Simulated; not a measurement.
Species: As I. Configuration: [Ar] 3d10 4s2 4p3 (the NIST ground configuration).

Calculated with a radial shooting solver on a logarithmic mesh with Libxc functionals: non-relativistic Kohn-Sham, r2SCAN, spin-polarised, spherical densities, point nucleus; open shells are filled with parallel spins first; meta-GGA in the generalised Kohn-Sham scheme.

Energy parts (Ry):
| part | energy |
|---|---|
| total | -4471.70785 |
| kinetic | 4468.94219 |
| electron-nucleus | -10698.15480 |
| Hartree | 1923.64545 |
| exchange-correlation | -166.14068 |

Orbitals (lengths in bohr, moments of r in powers of bohr; r(max) is where P^2 peaks; r(90%) holds 90 % of the orbital's charge):
| orbital | occ. | eigenvalue (Ry) | <r^2> | <r> | r(max) | r(90%) |
|---|---|---|---|---|---|---|
| 1s up | 1 | -850.4247 | 0.002883 | 0.04639 | 0.03062 | 0.0826 |
| 1s down | 1 | -850.4119 | 0.002883 | 0.04639 | 0.03062 | 0.0826 |
| 2s up | 1 | -107.2391 | 0.05021 | 0.2065 | 0.1735 | 0.319 |
| 2s down | 1 | -107.2382 | 0.05021 | 0.2064 | 0.1735 | 0.319 |
| 2p up | 3 | -95.74401 | 0.03910 | 0.1788 | 0.1379 | 0.291 |
| 2p down | 3 | -95.73509 | 0.03910 | 0.1788 | 0.1379 | 0.291 |
| 3s up | 1 | -13.88691 | 0.4255 | 0.6078 | 0.5302 | 0.907 |
| 3s down | 1 | -13.87665 | 0.4256 | 0.6080 | 0.5303 | 0.907 |
| 3p up | 3 | -9.95772 | 0.4533 | 0.6213 | 0.5249 | 0.951 |
| 3p down | 3 | -9.94501 | 0.4527 | 0.6211 | 0.5251 | 0.951 |
| 3d up | 5 | -3.11382 | 0.5800 | 0.6768 | 0.4783 | 1.13 |
| 3d down | 5 | -3.09268 | 0.5681 | 0.6718 | 0.4783 | 1.12 |
| 4s up | 1 | -1.14600 | 4.560 | 1.991 | 1.661 | 2.99 |
| 4s down | 1 | -0.91664 | 4.497 | 1.973 | 1.641 | 2.98 |
| 4p up | 3 | -0.46616 | 7.272 | 2.491 | 1.993 | 3.84 |
| 4p down | 0 | -0.22398 | 7.150 | 2.465 | 1.945 | 3.81 |

The highest occupied level is 4p up at -6.342 eV. The spin density at the nucleus is -0.6320 e/bohr^3 (1s -0.2251, 2s 0.1256, 3s 0.2480, 4s -0.7806), a Fermi contact field of -33.1 T. Summed over all electrons, <r^2> = 40.52 bohr^2, which gives a Langevin (diamagnetic) susceptibility term of -32.1 x 10^-6 cm^3/mol. The density falls to 0.001 e/bohr^3 at r = 4.34 bohr. Virial ratio -V/T = 2.00062. The electron density at the nucleus is 2.471e+04 e/bohr^3.

Run time: the calculation behind this needed 0.13 s of wall time on one thread (processor not recorded).
